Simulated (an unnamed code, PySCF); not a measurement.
Complex: GeH4 (SMILES [GeH4]) (first 5 atoms) with H4OSi (SMILES O[SiH3]); geometry from B3LYP-D3(BJ)/def2-TZVP, rigid monomers moved along the line of their centres of mass till Ge1···O6 is 2.93 Å.
(charge 0, multiplicity 1):
```xyz
11

Ge     0.39343    -0.39215     0.44314
H     -0.90285    -1.19268     0.62537
H      1.37108    -0.70008     1.58413
H      0.08432     1.11010     0.40105
H      1.04381    -0.80140    -0.89261
O     -0.85355     0.38016     2.98432
Si    -0.08015     0.26444     4.44260
H     -1.75548     0.70817     2.96319
H      0.03049     1.58800     5.10352
H      1.26289    -0.26467     4.14035
H     -0.79447    -0.65387     5.36309
```

Quantity: the interaction energy.

Interaction energies are E(AB) − E(A) − E(B) at the monomers' geometry in the complex; basis-set methods are counterpoise corrected.

Frozen-core correlation. Filled d and f shells under p-block atoms count as core. CBS(a, b) extrapolates the correlation energy as X⁻³ and adds the Hartree–Fock energy of set b.

The values were computed with the unnamed code (Gaussian basis) for Hartree–Fock, density functionals and correlated methods; PySCF for the dispersion terms. Each number belongs to the level named beside it.

Costs are ratios of core time to PBE/def2-TZVPPD (roughly 11 s), for whole runs (searches for the state included, and forces where a run took them) on one shared machine, so rough; each difference counts from -0.65 kcal/mol (MP2/CBS(def2-SVPD, def2-TZVPPD) + ΔCCSD(T)/def2-SVPD, a level with limits of its own).

```
level                      basis functions  cost
-------------------------  ---------------  ----
MP2/def2-TZVPPD                        278  ×0.9
PBE/def2-TZVPPD                        278    ×1
PBE-D3(BJ)/def2-TZVPPD                 278    ×1
PBE0/def2-TZVPPD                       278    ×1
PBE0-D3(BJ)/def2-TZVPPD                278    ×1
B3LYP/def2-TZVPPD                      278    ×1
B3LYP-D3(BJ)/def2-TZVPPD               278    ×1
r2SCAN/def2-TZVPPD                     278    ×2
r2SCAN-D3(BJ)/def2-TZVPPD              278    ×2
wB97X-V/def2-TZVPPD                    278    ×3
wB97M-V/def2-TZVPPD                    278    ×4
CCSD(T)/def2-SVPD                      149    ×5
```

Each difference (kcal/mol): MP2/def2-TZVPPD 0.23; PBE/def2-TZVPPD 1.34; PBE-D3(BJ)/def2-TZVPPD -0.15; PBE0/def2-TZVPPD 1.15; PBE0-D3(BJ)/def2-TZVPPD -0.31; B3LYP/def2-TZVPPD 2.25; B3LYP-D3(BJ)/def2-TZVPPD -0.36; r2SCAN/def2-TZVPPD 0.48; r2SCAN-D3(BJ)/def2-TZVPPD -0.08; wB97X-V/def2-TZVPPD -0.16; wB97M-V/def2-TZVPPD -0.38; CCSD(T)/def2-SVPD 0.48.

The unnamed code is a program for electronic structure.
